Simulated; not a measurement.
Er(SMe)3 (C3H9ErS3): single points at one geometry.

```yaml
crystal:
  periodic: [false, false, false]
  atoms:
    - {symbol: Er, position_ang: [0.246068, 0.915089, 0.882841]}
    - {symbol: S, position_ang: [2.665752, 0.140562, 0.653100]}
    - {symbol: C, position_ang: [1.948216, -0.466200, -0.929218]}
    - {symbol: H, position_ang: [0.819911, -0.413353, -0.999609]}
    - {symbol: H, position_ang: [2.163214, -1.545216, -1.061525]}
    - {symbol: H, position_ang: [2.356319, 0.094956, -1.792826]}
    - {symbol: S, position_ang: [-0.322747, 3.225827, -0.001837]}
    - {symbol: C, position_ang: [-1.619812, 2.312045, -0.933523]}
    - {symbol: H, position_ang: [-1.616029, 1.197701, -0.765602]}
    - {symbol: H, position_ang: [-1.484955, 2.465262, -2.021835]}
    - {symbol: H, position_ang: [-2.631159, 2.656926, -0.640652]}
    - {symbol: S, position_ang: [-1.555656, -0.915839, 0.902166]}
    - {symbol: C, position_ang: [-0.417145, -2.204198, 1.573706]}
    - {symbol: H, position_ang: [0.629279, -1.842154, 1.698425]}
    - {symbol: H, position_ang: [-0.392340, -3.067448, 0.879540]}
    - {symbol: H, position_ang: [-0.788897, -2.553939, 2.556839]}
basis:
  gaussian: {orbitals: def2-SVP, initial_orbitals: start.molden}
magnetization: {spin_polarized: true, initial_magnetization: 3}
hamiltonian: {xc: pbe0, dispersion: d4}
scf: {omitted_lower_state_checks: [starts]}
output: {orbitals: {seedname: orbitals}}
```

The file start.molden holds the orbitals of an earlier run on this structure, at another level or in another basis.

```sh
$ dft run in.yaml --threads 4 --pin off --events-out ev --progress --plain --max-ram 9574MiB
```

It prints (some lines left out):

```
Functional definition: PBE0
basis functions trapped inside cores are left out: 1
1965 factors; integrals over basis functions are off by at most 1.2e-3 eV
mean field evaluation 1: about -63367.9717 eV, gradient 2.1e1 eV
mean field evaluation 2: about -63368.2310 eV, gradient 4.9e-1 eV
mean field evaluation 4: about -63368.5424 eV, gradient 5.8e-3 eV
mean field evaluation 8: about -63368.5431 eV, gradient 2.8e-2 eV
mean field evaluation 16: about -63368.5437 eV, gradient 9.1e-3 eV
mean field -63368.54375815 eV, -2328.7510303703 hartree, gradient 8.9e-6 eV, S^2 3.753316; 0 other end points of the search recorded, 0 dependent functions left out
reference -63368.54382993 eV, -2328.7510330084 hartree; 59, 56 occupied and 162, 165 virtual orbitals, 1965 factors
Total energy: -63368.94593595 eV, -2328.7658101318 hartree
Checks for a lower state left out: starts
```

Run time 77 s (4 threads of Intel Xeon 6975P-C on a shared host), peak host memory 1.7 GiB.

Geometry: PBE-D4/def2-SVP.

In the def2 sets Er takes a core potential; there is no spin–orbit coupling. With an open 4f shell the SCF may have ended on a state above the lowest.
